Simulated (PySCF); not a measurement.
Field gradients from PBE0/pcSseg-1 densities (PySCF, non-relativistic) at PBE0-D3(BJ)/def2-SVP geometries, isolated species, one conformer each; χzz is the principal value of largest magnitude, with Q(14N) = 0.02044 b, Q(73Ge) = −0.196 b, Q(17O) = −0.0256 b. The basis is small and wasn't made for field gradients, so the couplings can be 20 % off.

**Question.** Rank these 14N sites by the size of the quadrupole coupling, smallest first.
A. The C=N nitrogen of `C=C([SiH2]/N=C\C)C1CC1`
B. The amide nitrogen of `CC(=O)NC1[SiH2]C[SiH2]1`
C. The primary amine nitrogen of `NCC#C[C@@H]1C[C@@H]1F`
D. The secondary amine nitrogen of `FC(F)C1([C@H]2CN2)CC1`
E. The C=N nitrogen of `C/N=[CH]/[GeH2][C](F)(F)F`

**Answer.** D (4.157 MHz), B (4.484 MHz), A (4.751 MHz), C (5.467 MHz), E (5.813 MHz).

**Question.** These 73Ge couplings (χzz in MHz, η) are listed in rising order: (-93.60, 0.09); (-41.86, 0.04); (-38.49, 0.11); (-35.71, 0.28); (-28.95, 0.48). Assign them to: the germanium bonded to N and 3 H of `[GeH3][NH][SiH2]C1CC1`; Ge2 (germanium bonded to Cl, Ge and 2 H) in `[Cl:1][GeH2:2][GeH3:3]`; the germanium bonded to C, N and 2 H of `C=C[CH2][GeH2][NH][SiH3]`; the germanium bonded to N and 3 H of `C=CC[N]([SiH3])[GeH3]`; the germanium bonded to 2 C and 2 H of `C/N=[CH]/[GeH2][C](F)(F)F`.

**Answer.** -93.60 MHz, η 0.09: Ge2 (germanium bonded to Cl, Ge and 2 H) in `[Cl:1][GeH2:2][GeH3:3]`; -41.86 MHz, η 0.04: the germanium bonded to N and 3 H of `C=CC[N]([SiH3])[GeH3]`; -38.49 MHz, η 0.11: the germanium bonded to N and 3 H of `[GeH3][NH][SiH2]C1CC1`; -35.71 MHz, η 0.28: the germanium bonded to C, N and 2 H of `C=C[CH2][GeH2][NH][SiH3]`; -28.95 MHz, η 0.48: the germanium bonded to 2 C and 2 H of `C/N=[CH]/[GeH2][C](F)(F)F`.

**Question.** Rank these 17O sites by the size of the quadrupole coupling, smallest first.
A. The carbonyl oxygen of `O=C(Cl)C(F)(F)F`
B. The amide oxygen of `CC(=O)NC1[SiH2]C[SiH2]1`
C. The silyl ether oxygen of `C[C@@H](C#N)O[SiH2]C[SiH3]`

**Answer.** B (8.241 MHz), A (10.35 MHz), C (10.98 MHz).

All sites together:

```
nucleus                                                                site  Vzz (au)     η  χzz (MHz)
    14N                 the primary amine nitrogen of NCC#C[C@@H]1C[C@@H]1F    -1.138  0.22     -5.467
    14N                       the amide nitrogen of CC(=O)NC1[SiH2]C[SiH2]1    -0.934  0.06     -4.484
    14N               the secondary amine nitrogen of FC(F)C1([C@H]2CN2)CC1    -0.866  0.61     -4.157
    14N                       the C=N nitrogen of C/N=[CH]/[GeH2][C](F)(F)F    -1.210  0.48     -5.813
    14N                          the C=N nitrogen of C=C([SiH2]/N=C\C)C1CC1    -0.989  0.57     -4.751
   73Ge          the germanium bonded to N and 3 H of [GeH3][NH][SiH2]C1CC1     0.836  0.11     -38.49
   73Ge  Ge2 (germanium bonded to Cl, Ge and 2 H) in [Cl:1][GeH2:2][GeH3:3]     2.032  0.09     -93.60
   73Ge    the germanium bonded to C, N and 2 H of C=C[CH2][GeH2][NH][SiH3]     0.775  0.28     -35.71
   73Ge          the germanium bonded to N and 3 H of C=CC[N]([SiH3])[GeH3]     0.909  0.04     -41.86
   73Ge    the germanium bonded to 2 C and 2 H of C/N=[CH]/[GeH2][C](F)(F)F     0.629  0.48     -28.95
    17O                              the carbonyl oxygen of O=C(Cl)C(F)(F)F    -1.721  0.61      10.35
    17O                the silyl ether oxygen of C[C@@H](C#N)O[SiH2]C[SiH3]     1.825  0.40     -10.98
    17O                         the amide oxygen of CC(=O)NC1[SiH2]C[SiH2]1    -1.370  0.30      8.241
```

Time and hardware: 11 timed runs behind this (PBE0/pcSseg-1 NMR shielding; inputs of 7 to 22 atoms) needed 6.3 to 81 s of wall time each (median 35 s), on one thread of various Arm Neoverse and Intel Xeon processors (where recorded). Some hosts were shared with other jobs.
